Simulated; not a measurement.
A nudged elastic band was laid between two geometries of BFH3OSe (7 atoms, charge 1, multiplicity 1).

These are results of RKS PBE-D4/def2-SVP, not measurements.

```
movable images  : 9
climbing image  : yes
spring          : 5.0 eV/Å²
optimiser       : quadratic models (default)
start path      : IDPP
force threshold : 0.05 eV/Å
iteration limit : 58
end points      : relaxed
```

Image 0:

```xyz
7
Properties=species:S:1:pos:R:3
O -0.977 0.984 -0.142
Se -0.761 -0.870 0.557
B 1.171 -0.890 0.052
F 1.828 -1.985 0.324
H -1.633 1.033 -0.880
H -1.249 1.623 0.563
H 1.621 0.104 -0.473
```

Image 10:

```xyz
7
Properties=species:S:1:pos:R:3
O -1.348 0.812 0.031
Se -0.804 -0.996 0.626
B 1.084 -0.793 0.032
F 1.880 -1.808 0.233
H -0.915 1.563 0.507
H -1.310 0.966 -0.944
H 1.413 0.256 -0.485
```

(1) What changes between the two ends?

(2) What energy profile does the band end with?

(3) What is the geometry of the highest image?

(4) What are the harmonic wavenumbers there?

The band took 8 iterations and about 2.4 core-minutes.

Answers

(1) No bond is made or broken. The dihedral H5–O1–Se2–B3 goes from 119 to -65°.

(2) It converged. The highest image is number 5 of 0 to 10, 10.4 kJ/mol above the first end and 5.0 kJ/mol above the last; the last end lies 5.4 kJ/mol above the first. A vibrational analysis at the climbing image gives one clearly imaginary mode, 179i cm⁻¹: a first-order saddle point. Limits of this set-up: the dipole of an ion depends on the origin.

```
image  path coordinate (Å)  energy (kJ/mol)  dihedral H5–O1–Se2–B3 (°)
    0                 0.00              0.0                        119
    1                 0.33              0.9                        101
    2                 0.67              3.5                         84
    3                 1.00              6.7                         66
    4                 1.33              9.4                         48
    5                 1.67             10.4                         30
    6                 2.01              9.5                         12
    7                 2.35              8.3                         -7
    8                 2.70              7.3                        -26
    9                 3.04              6.0                        -46
   10                 3.39              5.4                        -65
```

(3) 
```xyz
7
Properties=species:S:1:pos:R:3
O -0.663 1.258 0.412
Se -0.288 -0.522 1.245
B 0.832 -1.058 -0.297
F 1.417 -2.223 -0.259
H -0.664 1.212 -0.579
H -1.544 1.604 0.701
H 0.910 -0.271 -1.223
```

(4) 179i, 138, 185, 295, 456, 579, 672, 750, 857, 1033, 1357, 1523, 2553, 3495, 3596 cm⁻¹.

Run time: 2.4 min on 1 CPU thread of a shared host.
